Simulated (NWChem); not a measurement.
System: GaNH6O; SMILES of its parts N.[OH][GaH2]

Here is an NWChem input.

```
start job
memory heap 200 mb stack 900 mb global 1100 mb
geometry units angstroms noautoz
  Ga    -0.513902     0.275171     0.011194
  H     -1.475673     0.155787     1.263545
  H     -0.984657     0.548732    -1.482056
  O      1.196610     0.867135     0.442977
  H      1.505498     1.583152    -0.138303
  N      0.358139    -1.692062    -0.050754
  H      0.365538    -2.184650    -0.952523
  H      0.076452    -2.353094     0.684110
  H      1.313858    -1.348224     0.151461
end
basis spherical
  Ga library def2-svp
  H library def2-svp
  O library def2-svp
  N library def2-svp
end
dft
  xc xwpbe 1.00 cpbe96 1.0 hfexch 1.00
  cam 0.05 cam_alpha 0.0 cam_beta 1.0
  iterations 150
  vectors input atomic output neutral.movecs
end
task dft energy
charge 1
dft
  odft
  mult 2
  vectors input atomic output cation.movecs
end
task dft energy
```

All runs use the structure optimised with PBE-D3(BJ)/def2-SVP.

Ions are spin-unrestricted doublets at the neutral geometry; other ion states weren't tried. Functional: LC-ωPBE (HJS hole) with def2-SVP; the question gives the range parameter ω in 1/bohr.

What results follow from this input? (LC-wPBE (HJS exchange hole, range parameter 0.05 per bohr)/def2-SVP, vertical spin-unrestricted ions.) Quantities: vertical ionisation energy, ΔSCF (eV); −ε(HOMO) (eV).


```json
{
  "vertical ionisation energy, ΔSCF (eV)": "8.93",
  "−ε(HOMO) (eV)": "6.19"
}
```
